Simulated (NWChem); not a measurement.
```tsv
	SMILES	formula	geometry optimised at
A	[F][AlH2]	AlH2F	PBE-D3(BJ)/def2-SVP
B	[O]=[Hf]	HfO	PBE0-D3(BJ)/def2-TZVP
C	S[SiH2]S	SiH4S2	B3LYP/6-31G* (spherical d)
D	N[Se][SiH3]	SiNH5Se	PBE0/def2-SVP
```

Q: Rank by vertical ionisation energy (ΔSCF), lowest first, as NWChem gives it at B3LYP/def2-TZVP; def2 core potentials past Kr. Flexible species stand in one conformer each, which need not be the lowest.

A: B (7.82 eV), D (8.99 eV), C (9.42 eV), A (11.47 eV)
